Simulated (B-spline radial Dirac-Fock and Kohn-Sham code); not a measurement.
Level of theory: a relativistic independent-particle model: LDA orbitals of the hole state, radiative multipoles to third order, Auger rates from the Coulomb interaction with a continuum orbital, Dirac-Fock energies; a B-spline atomic structure program. Free neutral atoms.

Question: Order these holes by fluorescence yield, smallest first.
A. Fm M5 (3d5/2)
B. Ra L2 (2p1/2)
C. Hg L2 (2p1/2)
D. Au M4 (3d3/2)
E. Rg L2 (2p1/2)

Answer: D (0.0261), A (0.0625), C (0.362), B (0.465), E (0.599).

Values without a named source are computed, but for edge energies of neutral atoms, which are taken from tables.
